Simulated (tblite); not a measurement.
C₅H₉O₃ (doublet state).
Structure used (GFN2-xTB), in Å, numbered top down from 1:
```
atom  x, y, z in Å
C1     2.4591   -0.7555    0.3248
O2     1.1118   -0.8047    0.0986
C3     0.5716    0.3020   -0.5612
O4     0.6726    1.4771    0.1981
C5    -0.5410    1.5834    0.8943
O6    -1.5316    1.1454    0.0168
C7    -0.9588    0.1055   -0.7651
C8    -1.4603   -1.2703   -0.3459
H9     2.9649    0.1882    0.2433
H10    2.8052   -1.5346    0.9733
H11    1.1151    0.4781   -1.5018
H12   -0.7159    2.6300    1.1512
H13   -0.5137    0.9639    1.8106
H14   -1.2329    0.3037   -1.8074
H15   -2.5394   -1.3021   -0.4682
H16   -0.9995   -2.0337   -0.9652
H17   -1.2142   -1.4645    0.6939
```

Method: GFN2-xTB as coded in tblite; computed harmonic values from a numerical Hessian at the method's own geometry, unscaled. Errors from tens to a few hundred cm⁻¹ against measured bands are possible. One conformer, not necessarily the lowest. Open shells enter through the occupations alone, without spin polarisation, and single modes of such species can be off by tens of per cent.

Harmonic wavenumbers (cm⁻¹): 52.9, 84.6, 189.5, 197.2, 213.2, 239.5, 319.7, 418.8, 468.0, 503.3, 541.5, 717.4, 756.3, 859.3, 912.5, 966.8, 984.5, 1007.6, 1053.3, 1069.4, 1096.8, 1115.1, 1130.2, 1137.5, 1177.7, 1235.1, 1253.2, 1262.0, 1302.9, 1312.2, 1315.4, 1353.0, 1392.4, 1468.4, 1477.6, 1478.2, 2801.6, 2867.9, 2924.7, 2988.0, 3051.7, 3058.9, 3060.3, 3113.1, 3182.0.

A = 3202, B = 2005, C = 1416 MHz; mass 117.055 u (most abundant isotopes); point group C1, symmetry number 1; spin multiplicity 2.

Question: Zero-point energy?

Answer: Half the sum of the wavenumbers: 29556 cm⁻¹ = 353.56 kJ/mol.

Question: Give the ideal-gas entropy at 273.15 K and 1 bar in the rigid-rotor, harmonic-oscillator model (classical rotation).

Answer: Translation 166.43, rotation 115.89, vibration 86.09, spin (R ln 2) 5.76: S = 374.2 J/(mol K).

Question: And Cp and H(273.15 K) − H(0)?

Answer: Cp = 128.70 J/(mol K), of which vibrations give 95.44 (their classical limit is 45 R = 374.2); H(273.15 K) − H(0) = 21.90 kJ/mol without the zero-point energy, 12.81 from vibrations.

Question: How do the functions run with temperature in this model?

Answer: 
| T (K) | S (J/(mol K)) | Cp (J/(mol K)) | H − H(0) (kJ/mol) | G − H(0) (kJ/mol) | ln q(vib) |
| --- | --- | --- | --- | --- | --- |
| 100 | 280.4 | 68.5 | 4.90 | -23.14 | 1.20 |
| 200 | 338.5 | 102.3 | 13.47 | -54.22 | 3.21 |
| 300 | 386.7 | 139.0 | 25.49 | -90.52 | 5.27 |
| 500 | 475.1 | 210.2 | 60.72 | -176.85 | 9.47 |
| 800 | 590.3 | 278.6 | 135.03 | -337.20 | 15.75 |
| 1000 | 655.7 | 307.6 | 193.80 | -461.94 | 19.72 |

q(vib) and H(0) count from the zero-point level.

Question: Which modes carry the vibrational entropy at 273.15 K?

Answer: 52.9 cm⁻¹: 18.97; 84.6 cm⁻¹: 15.10; 189.5 cm⁻¹: 8.67; 197.2 cm⁻¹: 8.36; 213.2 cm⁻¹: 7.77; 239.5 cm⁻¹: 6.91 J/(mol K); the other 39 give 20.30 together.

Question: Blend soft modes into free rotors: weight 1/[1 + (100 cm⁻¹/ν̃)⁴] for the oscillator and the rest for a rotor with moment μB/(μ + B), μ = h/(8π²ν), B = 10⁻⁴⁴ kg m². What vibrational entropy results?

Answer: 79.97 J/(mol K) in place of 86.09, which changes −T·S at 273.15 K by +1.67 kJ/mol.

Question: What must be added to the electronic energy to get the Gibbs energy at 273.15 K and 1 bar?

Answer: ZPE + [H(273.15 K) − H(0)] − T·S = 353.56 + 21.90 − 102.21 = 273.25 kJ/mol.

Hindered rotation and anharmonicity are outside this model. Other conformers, if any are populated, would add a mixing term that is left out. The structure is chiral; the term R ln 2 for an equal mix with its mirror image is left out.

The GFN2-xTB harmonic vibrations run behind this (17 atoms in its input) needed 0.38 s (wall time) on one thread of Arm Neoverse V2. The host was shared, so the time is rough.
